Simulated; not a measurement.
The numbers below are computed, except where a source is named.
Species: Po24+. Configuration: [Kr] 4d10 4f14 (the NIST ground configuration). Level of theory: Dirac Kohn-Sham, LB94 model potential, spin-unpolarised, spherical densities, finite nucleus; Fermi nuclear charge, rms radius 5.5628 fm (a radial shooting solver on a logarithmic mesh with Libxc functionals).

Spin-orbit splittings of the eigenvalues, e(l+1/2) - e(l-1/2), with zeta = 2 splitting/(2l+1) and mean radii in bohr:

| shell | occ. | splitting (eV) | zeta (eV) | <r> j=l-1/2 | <r> j=l+1/2 |
|---|---|---|---|---|---|
| 2p | 6 | 2477 | 1651 | 0.05276 | 0.06194 |
| 3p | 6 | 557.4 | 371.6 | 0.1581 | 0.1747 |
| 3d | 10 | 118.2 | 47.29 | 0.1514 | 0.1564 |
| 4p | 6 | 139.6 | 93.10 | 0.3676 | 0.4015 |
| 4d | 10 | 26.55 | 10.62 | 0.4013 | 0.4116 |
| 4f | 14 | 6.572 | 1.878 | 0.4057 | 0.4106 |

The run behind this took 0.1 s (wall time) on one thread (processor not recorded).
